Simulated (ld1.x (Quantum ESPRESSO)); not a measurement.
Configuration tests for Ce (Z = 58) (TM)

- Element: cerium
- Generator: ld1.x (Quantum ESPRESSO) 7.5
- Type: norm-conserving Troullier–Martins (Kleinman–Bylander form)
- Functional: LDA (PZ)
- Relativity: fully relativistic
- Frozen core: [Kr] 4d10 4f1
- Valence charge: 11
- Reference configuration: 5s2 5p6 5d1 6s2 6p0
- Partial waves: 5p (bound): rc 2.95 bohr; 5d (bound): rc 3.95 bohr; 5s (bound): rc 2.20 bohr
- Local potential: the s channel
- Core correction: a·sin(br)/r model core inside 1.20 bohr

Open shells are filled in proportion to 2j + 1 (rel_dist='average').

Occupied shells without a wave of their own: 6s. They enter only through the test configuration that unscreens the potential, and ld1.x also counts them in the model core charge.

Energies are relative to the spin-unpolarised reference configuration 5s2 5p6 5d1 6s2 6p0; without spin polarisation the order of configurations can differ from experiment. Not all tests gave a result: 2 of 7 tests not solved or not reliable. Left out of the table: 5s2 5p6 5d0 6s2 6p1 (solver errors, printed error -160 meV); 5s2 5p6 5d1 6s0 6p1 (solver errors, printed error -2.0 eV).

ld1.x takes every shell without a wave as core, so the model core holds the 6s electrons as well and exchange and correlation see them twice. This cancels in the reference configuration, but the file is broken for other ones, and its errors say nothing about a proper core correction.

```
  valence configuration  charge  ΔE all-electron (eV)  error AE − PS (meV)
    5s2 5p6 5d1 6s1 6p0      +1                 6.270                 -848
    5s2 5p6 5d1 6s0 6p0      +2                17.614                -2483
    5s2 5p6 5d0 6s0 6p0      +3                36.942                -3634
    5s2 5p5 5d1 6s2 6p0      +1                28.066                 +8.9
5s2 5p6 5d1.5 6s1.5 6p0       0                 0.409                 -257
```

Levels in the configuration 5s2 5p6 5d1.5 6s1.5 6p0:

| level | all-electron (eV) | pseudo (eV) |
| --- | --- | --- |
| 5s j=1/2 | -39.851 | -40.093 |
| 5p j=1/2 | -24.463 | -24.675 |
| 5p j=3/2 | -21.683 | -21.883 |
| 5d j=3/2 | -2.803 | -2.928 |
| 5d j=5/2 | -2.613 | -2.735 |
| 6s j=1/2 | -3.619 | -4.224 |

These tests converged, but a pseudo level misses the all-electron one widely, so the file describes the atom poorly there or has found another state: 5s2 5p6 5d1 6s0 6p0: empty 6s by 2.2 eV (a node warning on the way); 5s2 5p6 5d0 6s0 6p0: empty 6s by 3.1 eV.

Note: ghost state, extra bound levels that the all-electron valence spectrum of the same l lacks: p1/2 at -11.5 eV. A true bound ghost makes a file unfit for plane-wave use. The potential misses its own reference levels by up to 0.5 eV.

Timing: the run behind this took 2.8 s on one thread (processor not recorded).
